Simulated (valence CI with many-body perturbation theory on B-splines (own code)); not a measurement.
## Level structure of Db24+

Computed by valence CI with perturbative core correlation (CI+MBPT): three valence electrons over a frozen Dirac-Fock core [Xe] 4f14 5d10, a basis of 7 s, 7 p, 7 d, 7 f, 4 g, 2 h functions for each j, with the one-electron correlation potential Σ1 (screened to all orders), the two-electron term Σ2, the three-electron term Σ3, Breit, model QED; selected single and double excitations, second order for the rest, scaled by the run's own slope (own B-spline code, finite nucleus).

No measured spectrum was set against this ion. As an estimate, terms of the open shell hold to a few per cent of their energy, and close levels can change places; configurations with another count of f electrons can be misplaced by thousands of cm⁻¹. Excitations out of the core, of the other parity, are not computed and may begin above about 134 eV (a cautious bound); beyond it only levels of the ground parity were kept, without lifetimes. The start configuration was taken from a lighter ion of the sequence.

Levels 1 to 45 of 198, with energies above the lowest level, (5f5/2 6s^2) J=5/2. "Leading %" is the weight of the configuration and term that name the level; weights of strongly mixed levels are sums over their largest components and can fall short. In the jj column 3d3/2^4 stands for four electrons in 3d with j = 3/2. Lifetimes count E1, E2, E3, M1 and M2 decay at the calculated energies, and are blank where another channel may lead or the interval is too uncertain; long ones can be off by a factor of two.

```tsv
No.	Configuration	Term	J	E (cm⁻¹)	Leading %	g	Lifetime	Second component	Leading jj
1	5f 6s2	2F°	5/2	0.0	99	0.854			5f5/2 6s^2 (99 %)
2	5f2 6s	4H	7/2	31040	86	0.698	1.83 ms	13 % 5f2 6s 2G	5f5/2^2 6s (98 %)
3	5f2 6s	4H	9/2	39130	54	0.984	74.4 ms	27 % 5f2 6s 2H	5f5/2^2 6s (94 %)
4	5f 6s2	2F°	7/2	42114	99	1.141	1.14 ms		5f7/2 6s^2 (99 %)
5	5f2 6s	4F	3/2	44519	79	0.491	47.4 μs	20 % 5f2 6s 2D	5f5/2^2 6s (92 %)
6	5f2 6s	4F	5/2	50757	54	1.051	50.6 μs	23 % 5f2 6s 2D	5f5/2^2 6s (90 %)
7	5f2 6s	4H	11/2	72904	89	1.125	901 μs	10 % 5f2 6s 2H	5f5/2 5f7/2 6s (97 %)
8	5f2 6s	4H	9/2	76333	41	1.067	130 μs	23 % 5f2 6s 2G	5f5/2 5f7/2 6s (95 %)
9	5f2 6s	4F	7/2	77845	85	1.179	57.9 μs	11 % 5f2 6s 2G	5f5/2 5f7/2 6s (99 %)
10	5f2 6s	4P	1/2	83660	74	2.371	221 ms	17 % 5f2 6s 2S	5f5/2^2 6s (87 %)
11	5f2 6s	2H	9/2	85343	54	1.057	101 μs	29 % 5f2 6s 4F	5f5/2 5f7/2 6s (97 %)
12	5f2 6s	4F	5/2	86852	43	1.020	13.3 μs	39 % 5f2 6s 2F	5f5/2 5f7/2 6s (91 %)
13	5f3	4I°	9/2	87165	67	0.797	79.7 μs	28 % 5f3 2H°	5f5/2^3 (95 %)
14	5f2 6s	2G	7/2	89401	48	0.982	17.3 μs	36 % 5f2 6s 2F	5f5/2 5f7/2 6s (95 %)
15	5f2 6s	4H	13/2	94806	68	1.180	4.67 ms	31 % 5f2 6s 2I	5f5/2 5f7/2 6s (69 %)
16	5f2 6s	4P	3/2	102110	63	1.374	8.42 μs	22 % 5f2 6s 2D	5f5/2 5f7/2 6s (94 %)
17	5f2 6s	4P	5/2	102250	48	1.271	52.1 μs	35 % 5f2 6s 2F	5f5/2 5f7/2 6s (99 %)
18	5f2 6s	2I	11/2	105050	60	0.989	6.16 ms	38 % 5f2 6s 2H	5f5/2 5f7/2 6s (93 %)
19	5f3	4F°	3/2	109230	40	0.770	3.53 μs	39 % 5f3 2D°	5f5/2^3 (94 %)
20	5f2 6s	2P	3/2	111750	33	1.247	4.70 μs	32 % 5f2 6s 4P	5f5/2 5f7/2 6s (88 %)
21	5f2 6s	2P	1/2	121520	81	1.017	1.01 ms	16 % 5f2 6s 4P	5f5/2 5f7/2 6s (93 %)
22	5f3	4I°	11/2	121930	90	0.976	90.6 μs	10 % 5f3 2H°	5f5/2^2 5f7/2 (98 %)
23	5f2 6s	4F	9/2	123200	48	1.206	9.14 μs	47 % 5f2 6s 2G	5f7/2^2 6s (98 %)
24	5f3	4G°	5/2	123750	49	0.779	10.6 μs	26 % 5f3 2F°	5f5/2^3 (89 %)
25	5f2 6s	2I	13/2	126280	68	1.123	725 μs	31 % 5f2 6s 4H	5f7/2^2 6s (69 %)
26	5f2 6s	2F	7/2	133490	62	1.069	8.89 μs	28 % 5f2 6s 2G	5f7/2^2 6s (96 %)
27	5f2 6s	2H	11/2	134110	51	1.026	506 μs	40 % 5f2 6s 2I	5f7/2^2 6s (90 %)
28	5f3	2G°	9/2	135210	35	1.005	14.1 μs	24 % 5f3 4I°	5f5/2^2 5f7/2 (94 %)
29	5f3	4I°	13/2	140730	54	1.035	86.3 μs	39 % 5f3 2K°	5f5/2^2 5f7/2 (81 %)
30	5f3	4F°	5/2	142230	65	0.972	5.28 μs	18 % 5f3 4G°	5f5/2^2 5f7/2 (97 %)
31	5f3	4S°	3/2	142360	42	1.343	8.45 μs	28 % 5f3 4F°	5f5/2^2 5f7/2 (97 %)
32	5f3	2G°	7/2	144280	51	1.005	9.13 μs	27 % 5f3 4F°	5f5/2^2 5f7/2 (98 %)
33	5f2 6s	2D	5/2	144720	50	1.336	3.26 μs	41 % 5f2 6s 4P	5f7/2^2 6s (99 %)
34	5f3	2K°	15/2	152710	44	1.061	197 μs	30 % 5f3 2L°	5f5/2^2 5f7/2 (83 %)
35	5f3	4G°	7/2	152860	62	1.066	12.8 μs	25 % 5f3 4F°	5f5/2^2 5f7/2 (92 %)
36	5f2 6s	2P	3/2	154280	61	1.146	953 ns	32 % 5f2 6s 2D	5f7/2^2 6s (89 %)
37	5f3	4D°	1/2	161010	59	0.272	7.68 μs	41 % 5f3 2P°	5f5/2^2 5f7/2 (98 %)
38	5f3	4D°	3/2	161170	44	1.065	2.21 μs	33 % 5f3 2D°	5f5/2^2 5f7/2 (90 %)
39	5f3	4D°	5/2	161410	40	1.135	3.57 μs	34 % 5f3 2D°	5f5/2^2 5f7/2 (93 %)
40	5f3	2H°	11/2	161770	41	1.061	1.95 μs	37 % 5f3 2I°	5f5/2^2 5f7/2 (90 %)
41	5f3	4F°	9/2	166440	28	1.126	3.34 μs	27 % 5f3 2H°	5f5/2^2 5f7/2 (67 %)
42	5f3	2K°	13/2	169200	49	1.018	20.1 μs	46 % 5f3 4I°	5f5/2 5f7/2^2 (83 %)
43	5f3	2H°	9/2	179560	39	1.074	6.00 μs	31 % 5f3 4G°	5f5/2 5f7/2^2 (92 %)
44	5f3	4F°	7/2	181970	45	1.059	2.12 μs	44 % 5f3 2G°	5f5/2 5f7/2^2 (96 %)
45	5f3	4I°	15/2	182050	51	1.071	308 μs	49 % 5f3 2L°	5f5/2 5f7/2^2 (68 %)
```

The ionisation energy to 6s2 1S_0 of the next ion comes out as 576.6 eV. All 198 levels together are meant to be complete up to 1084200 cm⁻¹.

Time and hardware: the calculation behind this took 1.8 min (wall time) on one thread of Intel Xeon at 2.3 GHz. The host was shared with other jobs, which can slow a run.
